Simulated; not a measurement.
Species: neutral flerovium. Configuration: [Rn] 5f14 6d10 7s1.5 7p2.5 (fractional occupations, a model configuration).

All-electron calculation, scalar-relativistic Kohn-Sham, RPBE, spin-polarised, spherical densities, point nucleus; open shells are filled with parallel spins first (spin-orbit coupling, left out, can overturn this in heavy ions). Program: a radial shooting solver on a logarithmic mesh with Libxc functionals.

Energy parts (eV):
| part | energy |
|---|---|
| total | -1345257.57 |
| kinetic | 1856815.79 |
| electron-nucleus | -3656545.66 |
| Hartree | 473822.20 |
| exchange-correlation | -19349.90 |

Orbitals (lengths in bohr, moments of r in powers of bohr; <r^-3> diverges for s and p1/2):
1s up: occ. 1; eigenvalue (eV) -203925.2
1s down: occ. 1; eigenvalue (eV) -203925.2
2s up: occ. 1; eigenvalue (eV) -41930.48
2s down: occ. 1; eigenvalue (eV) -41930.47
2p up: occ. 3; eigenvalue (eV) -30721.33; <r^-3> 127200
2p down: occ. 3; eigenvalue (eV) -30721.31; <r^-3> 127200
3s up: occ. 1; eigenvalue (eV) -11279.56
3s down: occ. 1; eigenvalue (eV) -11279.54
3p up: occ. 3; eigenvalue (eV) -8305.734; <r^-3> 33770
3p down: occ. 3; eigenvalue (eV) -8305.720; <r^-3> 33770
3d up: occ. 5; eigenvalue (eV) -6638.154; <r^-3> 2865
3d down: occ. 5; eigenvalue (eV) -6638.142; <r^-3> 2865
4s up: occ. 1; eigenvalue (eV) -3253.457
4s down: occ. 1; eigenvalue (eV) -3253.439
4p up: occ. 3; eigenvalue (eV) -2295.742; <r^-3> 9884
4p down: occ. 3; eigenvalue (eV) -2295.722; <r^-3> 9884
4d up: occ. 5; eigenvalue (eV) -1661.822; <r^-3> 792.7
4d down: occ. 5; eigenvalue (eV) -1661.800; <r^-3> 792.7
4f up: occ. 7; eigenvalue (eV) -1082.309; <r^-3> 186.1
4f down: occ. 7; eigenvalue (eV) -1082.289; <r^-3> 186.1
5s up: occ. 1; eigenvalue (eV) -861.9150
5s down: occ. 1; eigenvalue (eV) -861.8828
5p up: occ. 3; eigenvalue (eV) -543.0756; <r^-3> 2860
5p down: occ. 3; eigenvalue (eV) -543.0437; <r^-3> 2860
5d up: occ. 5; eigenvalue (eV) -310.6887; <r^-3> 203.9
5d down: occ. 5; eigenvalue (eV) -310.6446; <r^-3> 204.0
6s up: occ. 1; eigenvalue (eV) -165.7894
6s down: occ. 1; eigenvalue (eV) -165.7125
5f up: occ. 7; eigenvalue (eV) -99.1617; <r^-3> 35.79
5f down: occ. 7; eigenvalue (eV) -99.1047; <r^-3> 35.79
6p up: occ. 3; eigenvalue (eV) -78.3102; <r^-3> 597.6
6p down: occ. 3; eigenvalue (eV) -78.2284; <r^-3> 598.4
6d up: occ. 5; eigenvalue (eV) -18.0908; <r^-3> 25.95
6d down: occ. 5; eigenvalue (eV) -17.5965; <r^-3> 26.75
7s up: occ. 1; eigenvalue (eV) -16.9232
7s down: occ. 0.5; eigenvalue (eV) -15.6253
7p up: occ. 2.5; eigenvalue (eV) -4.1047; <r^-3> 44.37
7p down: occ. 0; eigenvalue (eV) -2.5122; <r^-3> 42.58

The highest occupied level is 7p up at -4.105 eV. Summed over all electrons, <r^2> = 94.53 bohr^2, which gives a Langevin (diamagnetic) susceptibility term of -74.9 x 10^-6 cm^3/mol. The density falls to 0.001 e/bohr^3 at r = 4.90 bohr. Spin moment in Bohr magnetons: 3.

Cost: the calculation behind this took 0.44 s of wall time on one thread (processor not recorded).
